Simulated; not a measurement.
Reactions of H4SSeSn (`[SH][SnH2][SeH]`).

Computed with an electronic-structure code on PBE0-D4/def2-TZVP structures; ΔE is electronic, products minus reactants. CCSD(T)/CBS is the MP2 limit (def2-TZVPP, def2-QZVPP) plus CCSD(T) − MP2 in def2-TZVPP, frozen cores. This one scheme is used for every species. DFT in def2-TZVPP. Elements past krypton have def2 core potentials. For Ge, Se, Sn outer-core shells are correlated without core-valence functions, which leaves a few kJ/mol of doubt a bond. Scalar relativity is left out up to krypton. One conformer a species, not always the lowest.

```csv
reaction,CCSD(T)/CBS(def2) (eV)
`[SH][SnH2][SeH]` + CH₃OH → `C[O][SnH2][SH]` + H₂Se,0.66
`[SH][SnH2][SeH]` + `[Cl][GeH]([Cl])[Cl]` → `[Cl][Ge]([Cl])([Cl])[SeH]` + `[SH][SnH3]`,0.30
`[SH][SnH2][SeH]` + H–F → `[F][SnH2][SH]` + H₂Se,0.28
`[SH][SnH2][SeH]` + `C=CCl` → `C=C(Cl)[SeH]` + `[SH][SnH3]`,?
`[SH][SnH2][SeH]` + `C[O][GeH2][Cl]` → `C[O][GeH]([Cl])[SeH]` + `[SH][SnH3]`,?
`[SH][SnH2][SeH]` + H₂ → `[SeH][SnH3]` + H₂S,0.50
`[SH][SnH2][SeH]` + PH₃ → `[PH2][SnH2][SH]` + H₂Se,?
`[SH][SnH2][SeH]` + HCl → `[SH][SnH2][Cl]` + H₂Se,-0.11
`[SH][SnH2][SeH]` + H₂S → `[SH][SnH2][SH]` + H₂Se,0.21
`[SH][SnH2][SeH]` + `CO[SiH3]` → `CO[SiH2][SeH]` + `[SH][SnH3]`,0.20
```

(1) Fill in the missing values. (Best estimate.)

Largest T1 diagnostic: 0.013, for `[F][SnH2][SH]`.

Answers

(1) The program gave: `[SH][SnH2][SeH]` + `C=CCl` → `C=C(Cl)[SeH]` + `[SH][SnH3]`: +1.37 eV; `[SH][SnH2][SeH]` + `C[O][GeH2][Cl]` → `C[O][GeH]([Cl])[SeH]` + `[SH][SnH3]`: +0.11 eV; `[SH][SnH2][SeH]` + PH₃ → `[PH2][SnH2][SH]` + H₂Se: +0.45 eV.

Wall times of runs on species here (2 to 10 atoms): PBE0-D4/def2-TZVPP single point (23 runs), 0.05 to 8.5 s each; PBE0-D4/def2-TZVP vibrational analysis (21 runs), 0.15 s to 2.7 min each. They ran on 2 to 4 threads of various AMD EPYC, Arm Neoverse and Intel Xeon processors (where recorded). Some hosts were shared, so the times are rough. The program was a development build.
